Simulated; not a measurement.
Al(PMe2H)Cl3 (C₂H₇AlCl₃P), relaxed as a singlet with RKS PBE-D4/def2-SVP, starting from the GFN2-xTB geometry. Force threshold 0.02 eV/Å.

Start:

```csv
atom,x (Å),y (Å),z (Å)
Al1,-1.316,-0.496,-1.851
P2,0.500,-0.230,-0.106
C3,0.917,1.508,0.264
C4,0.035,-0.912,1.522
H5,1.778,-0.766,-0.240
H6,1.356,1.967,-0.620
H7,1.611,1.575,1.100
H8,-0.004,2.037,0.506
H9,-0.924,-0.482,1.811
H10,-0.083,-1.991,1.438
H11,0.785,-0.678,2.275
Cl12,-2.708,0.626,-0.830
Cl13,-1.544,-2.533,-1.807
Cl14,-0.405,0.375,-3.463
```

```csv
step,energy (eV),largest force component (eV/Å),SCF passes
1,-55603.9435,1.445,17
2,-55604.2323,0.352,18
3,-55604.2418,0.159,18
4,-55604.2458,0.047,19
5,-55604.2462,0.013,19
6,-55604.2462,0.014,19
```

Force components are those of the run's own axes.

End:

```tsv
atom	x (Å)	y (Å)	z (Å)
Al1	-1.197	-0.489	-1.751
P2	0.523	-0.224	-0.066
C3	0.912	1.543	0.223
C4	-0.006	-0.943	1.535
H5	1.797	-0.822	-0.308
H6	1.299	1.971	-0.722
H7	1.647	1.687	1.037
H8	-0.040	2.055	0.468
H9	-0.970	-0.469	1.807
H10	-0.185	-2.026	1.384
H11	0.740	-0.785	2.337
Cl12	-2.670	0.656	-0.680
Cl13	-1.500	-2.599	-1.793
Cl14	-0.350	0.446	-3.470
```

By distances, no bond broke or formed. The bond that changes most is Al1–P2, from 2.53 to 2.42 Å (atoms count from 1).

The force fell under the threshold at step 5, but the optimiser went on. No frequencies were taken in this run, so the end may be a saddle point.

Hardware: 4 threads of Intel Xeon on a shared host. Wall time 13 s.
